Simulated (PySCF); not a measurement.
O3S, triplet (typed; the unrestricted solution is spin-contaminated), geometry from GFN2-xTB (a higher spin typed on purpose: for a closed-shell molecule this is an excited state).

The PySCF input:
```python
from pyscf import gto, scf

mol = gto.Mole()
mol.atom = '''
    O    -0.682833   -1.230189   -0.237236
    S    -0.010770   -0.005312    0.281276
    O    -0.716095    1.219078   -0.192258
    O     1.420468    0.021734   -0.133059
'''
mol.basis = 'cc-pvdz'
mol.charge = 0
mol.spin = 2
mol.verbose = 3
mol.build()

mf = scf.UHF(mol)
mf = mf.density_fit(auxbasis='def2-universal-jkfit')
mf.kernel()
```

Q: What does this run give for the HOMO energy, Mulliken (on the basis functions themselves) charges in atom order, total energy?

A: 
```yaml
HOMO energy: -12.37 eV
Mulliken (on the basis functions themselves) charges in atom order: O1 -0.38, S2 1.14, O3 -0.38, O4 -0.38
total_energy: -621.8938 Eh
```

These values belong to the state on which the SCF converged, which isn't shown to be the lowest.
